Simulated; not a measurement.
The numbers below are computed, except where a source is named.
All-electron atom: Po II in [Hg] 6p2 7d1 (not the ground configuration).

Level of theory: Dirac Kohn-Sham, BLYP, spin-unpolarised, spherical densities, finite nucleus; open shells fill j = l - 1/2 first; Fermi nuclear charge, rms radius 5.5628 fm (a radial shooting solver on a logarithmic mesh with Libxc functionals).

Energy parts (Ry):
part                        energy
total                  -44481.6487
kinetic                 52196.6042
electron-nucleus      -112829.7087
Hartree                 16966.8597
exchange-correlation     -815.4040

Orbitals (lengths in bohr, moments of r in powers of bohr):
| orbital | occ. | eigenvalue (Ry) | <r^4> |
|---|---|---|---|
| 1s1/2 | 2 | -6839.567 | 3.139e-07 |
| 2s1/2 | 2 | -1234.225 | 0.00004449 |
| 2p1/2 | 2 | -1187.090 | 0.00002605 |
| 2p3/2 | 4 | -1006.521 | 0.00004324 |
| 3s1/2 | 2 | -300.2536 | 0.001600 |
| 3p1/2 | 2 | -278.7768 | 0.001378 |
| 3p3/2 | 4 | -238.2107 | 0.001999 |
| 3d3/2 | 4 | -202.8819 | 0.001300 |
| 3d5/2 | 6 | -194.3139 | 0.001452 |
| 4s1/2 | 2 | -70.56901 | 0.03447 |
| 4p1/2 | 2 | -61.16072 | 0.03605 |
| 4p3/2 | 4 | -51.09422 | 0.05127 |
| 4d3/2 | 4 | -35.75645 | 0.05790 |
| 4d5/2 | 6 | -33.87804 | 0.06419 |
| 4f5/2 | 6 | -13.92774 | 0.08918 |
| 4f7/2 | 8 | -13.48829 | 0.09422 |
| 5s1/2 | 2 | -13.58593 | 0.7715 |
| 5p1/2 | 2 | -10.26706 | 1.013 |
| 5p3/2 | 4 | -8.26716 | 1.502 |
| 5d3/2 | 4 | -3.58293 | 3.776 |
| 5d5/2 | 6 | -3.32873 | 4.344 |
| 6s1/2 | 2 | -2.18369 | 29.06 |
| 6p1/2 | 2 | -1.43615 | 56.68 |
| 7d3/2 | 1 | -0.21365 | 13380 |

The highest occupied level is 7d3/2 at -2.907 eV. The density falls to 0.001 e/bohr^3 at r = 3.97 bohr.

Empty levels of this run are not shown, since the potential may be unsettled where no density lies.

The calculation behind this took 0.29 s of wall time on one thread (processor not recorded).
